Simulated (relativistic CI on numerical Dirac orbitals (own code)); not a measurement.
# Es⁴¹⁺: q coefficients and field-shift factors

Method of calculation: Dirac-Coulomb-Breit CI, orbitals from a KLI potential per configuration, derivatives by finite differences, unscaled Slater integrals, QED left out (own radial code, finite nucleus).

CI space (outside the closed core [Ar] 3d10 4s2): 4p6 4d10 4f12, 4p6 4d9 4f13, 4p6 4d10 4f11 5s, 4p6 4d8 4f14, 4p6 4d10 4f10 5s2, 4p6 4d10 4f11 5p, 4p5 4d10 4f13, 4p6 4d10 4f11 5d. Levels of other configurations are missing.

With x = (α/α₀)² − 1 an excitation energy changes as ω = ω₀ + qx; K = 2q/ω₀ is the relative enhancement. Terms are leading LS components, so labels can repeat. The field-shift factor is F = δν/δ⟨r²⟩ for the transition from the lowest level.

Lowest level 4p6 4d10 4f12 3H_6.

| Level | ω₀ (cm⁻¹) | q (cm⁻¹) | K | F (GHz/fm²) |
| --- | --- | --- | --- | --- |
| 4p6 4d10 4f12 3F_4 | 13890 | -1535 | -0.221 | 0.219 |
| 4p6 4d10 4f12 1D_2 | 66466 | 2969 | 0.0893 | 2.62 |
| 4p6 4d10 4f12 3H_5 | 142146 | 136300 | 1.92 | 23.3 |
| 4p6 4d10 4f12 3P_0 | 151322 | 10920 | 0.144 | 6.87 |
| 4p6 4d10 4f12 1G_4 | 159293 | 137100 | 1.72 | 24 |
| 4p6 4d10 4f12 3F_3 | 164116 | 137700 | 1.68 | 24.2 |
| 4p6 4d10 4f12 3P_2 | 211309 | 139100 | 1.32 | 26.1 |
| 4p6 4d10 4f12 1I_6 | 225331 | 130200 | 1.16 | 25.5 |
| 4p6 4d10 4f12 3P_1 | 243812 | 139100 | 1.14 | 27.1 |
| 4p6 4d10 4f12 3H_4 | 298936 | 274400 | 1.84 | 47.5 |
| 4p6 4d10 4f12 1D_2 | 346268 | 270700 | 1.56 | 48.5 |
| 4p6 4d10 4f12 1S_0 | 459855 | 266000 | 1.16 | 52.4 |
| 4p6 4d10 4f11 5s 5I°_8 | 2265007 | -2.333e+06 | -2.06 | 8880 |
| 4p6 4d10 4f11 5s 3I°_7 | 2284763 | -2.325e+06 | -2.04 | 8840 |
| 4p6 4d10 4f11 5s 3G°_5 | 2311212 | -2.335e+06 | -2.02 | 8870 |
| 4p6 4d10 4f11 5s 3F°_4 | 2322084 | -2.329e+06 | -2.01 | 8850 |
| 4p6 4d10 4f11 5s 3H°_6 | 2326128 | -2.331e+06 | -2 | 8870 |
| 4p6 4d10 4f11 5s 1H°_5 | 2338263 | -2.323e+06 | -1.99 | 8850 |
| 4p6 4d10 4f11 5s 3P°_2 | 2341396 | -2.331e+06 | -1.99 | 8860 |
| 4p6 4d10 4f11 5s 3D°_1 | 2346980 | -2.329e+06 | -1.98 | 8850 |
| 4p6 4d10 4f11 5s 3D°_3 | 2387756 | -2.323e+06 | -1.95 | 8870 |
| 4p6 4d10 4f11 5s 3D°_2 | 2394596 | -2.319e+06 | -1.94 | 8850 |
| 4p6 4d10 4f11 5s 5I°_7 | 2409045 | -2.195e+06 | -1.82 | 8890 |

At this charge energies of transitions that change n are usually good to better than 1 %, and those within a shell (Δn = 0) to a few per cent.
